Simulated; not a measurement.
CH4Si, SMILES `C[SiH]` (charge 0, multiplicity 3).

Cartesian coordinates (Å):
SMILES: C[SiH]
```xyz
6

C     -0.5984    -0.0502    -0.0200
Si     1.2243    -0.5400    -0.1899
H     -0.8268     0.8000    -0.6658
H     -1.2384    -0.8833    -0.3113
H     -0.8268     0.2122     1.0149
H      2.2661     0.4612     0.1721
```
Charge 0, spin multiplicity 3.

Problem. Give the CASSCF energy and the corrected energy for frozen-core SC-NEVPT2@CASSCF(2e,2o)/cc-pVTZ // B3LYP-D3(BJ)/def2-TZVP.

Solution. 
```json
{
 "CASSCF energy": "-329.0796 Ha",
 "corrected_energy": "-329.3453 Ha"
}
```
